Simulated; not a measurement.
Values are calculated unless marked as measured or tabulated.
Species: the lanthanum ion La3+. Configuration: [Kr] 4d10 5s1.75 5p6 6p0.25 (fractional occupations, a model configuration). Level of theory: scalar-relativistic Kohn-Sham, SCAN, spin-polarised, spherical densities, finite nucleus; open shells are filled with parallel spins first (spin-orbit coupling, left out, can overturn this in heavy ions); meta-GGA in the generalised Kohn-Sham scheme; Fermi nuclear charge, rms radius 4.855 fm (a radial shooting solver on a logarithmic mesh with Libxc functionals).

Unscreened Slater integrals over Kohn-Sham orbitals (hartree). They are taken over the spin-up orbitals.

F0(6p,6p): 0.21784
F2(6p,6p): 0.12218
F0(6p,5p): 0.26892
F2(6p,5p): 0.074498
G0(6p,5p): 0.013826
G2(6p,5p): 0.019222
F0(6p,5s): 0.27274
G1(6p,5s): 0.022324
F0(6p,4d): 0.28706
F2(6p,4d): 0.034083
G1(6p,4d): 0.0077120
G3(6p,4d): 0.0079358
F0(5p,5p): 0.51667
F2(5p,5p): 0.28096
F0(5p,5s): 0.54647
G1(5p,5s): 0.36989
F0(5p,4d): 0.64085
F2(5p,4d): 0.18912
G1(5p,4d): 0.055108
G3(5p,4d): 0.053555
F0(5s,5s): 0.58407
F0(5s,4d): 0.71075
G2(5s,4d): 0.080878
F0(4d,4d): 1.1737
F2(4d,4d): 0.59822
F4(4d,4d): 0.40003

Derived for the open shells (J is the average intra-shell exchange parameter used in DFT+U). 6p: J = F2/5 = 0.02444 hartree.

The run behind this took 0.27 s on one thread (processor not recorded).
